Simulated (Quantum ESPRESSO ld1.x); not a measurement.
The numbers below are computed, except where a source is named.
All-electron atom: U LXXXVI in [He] 2s2 2p3 (the NIST ground configuration). Code: ld1.x of Quantum ESPRESSO 7.5. Model: scalar-relativistic Kohn-Sham, LDA (Slater exchange, Perdew-Zunger correlation), spin-polarised, spherical densities, point nucleus; open shells are filled with parallel spins first.

Normalised radial functions P(r) = r R(r), r in bohr:

| r | 1s up | 2s up |
|---|---|---|
| 0.0006557 | 2.3059 | 0.9185 |
| 0.0007945 | 2.6248 | 1.0426 |
| 0.000955 | 2.9643 | 1.1735 |
| 0.001148 | 3.3378 | 1.3158 |
| 0.00138 | 3.7449 | 1.4685 |
| 0.001672 | 4.2035 | 1.6369 |
| 0.00201 | 4.6707 | 1.8034 |
| 0.002416 | 5.1576 | 1.9697 |
| 0.002904 | 5.6527 | 2.1282 |
| 0.003518 | 6.1604 | 2.2739 |
| 0.004229 | 6.6158 | 2.3803 |
| 0.005083 | 7.0122 | 2.4358 |
| 0.006159 | 7.3269 | 2.4156 |
| 0.007404 | 7.4946 | 2.2953 |
| 0.008899 | 7.4925 | 2.0487 |
| 0.0107 | 7.2872 | 1.6503 |
| 0.01296 | 6.8332 | 1.0531 |
| 0.01558 | 6.1680 | 0.3030 |
| 0.01873 | 5.3063 | -0.6003 |
| 0.02251 | 4.3090 | -1.6036 |
| 0.02727 | 3.2199 | -2.6577 |
| 0.03278 | 2.2358 | -3.5440 |
| 0.03941 | 1.4036 | -4.1648 |
| 0.04737 | 0.7807 | -4.3966 |
| 0.0574 | 0.3623 | -4.1602 |
| 0.06899 | 0.1451 | -3.5204 |
| 0.08293 | 0.0470 | -2.6295 |
| 0.1005 | 0.0111 | -1.6638 |
| 0.1208 | 0.0020 | -0.9033 |
| 0.1452 | 0.0003 | -0.4017 |
| 0.1745 | 0.0000 | -0.1410 |

1s up: eigenvalue -126437 eV, 0 radial nodes, <r> = 0.0136 bohr, 90 % of the charge inside 0.0252 bohr. 2s up: eigenvalue -31071 eV, 1 radial node at r = 0.0166 bohr, <r> = 0.0559 bohr, 90 % of the charge inside 0.0870 bohr.

Run time: the run behind this took 0.53 s of wall time on one thread (processor not recorded).
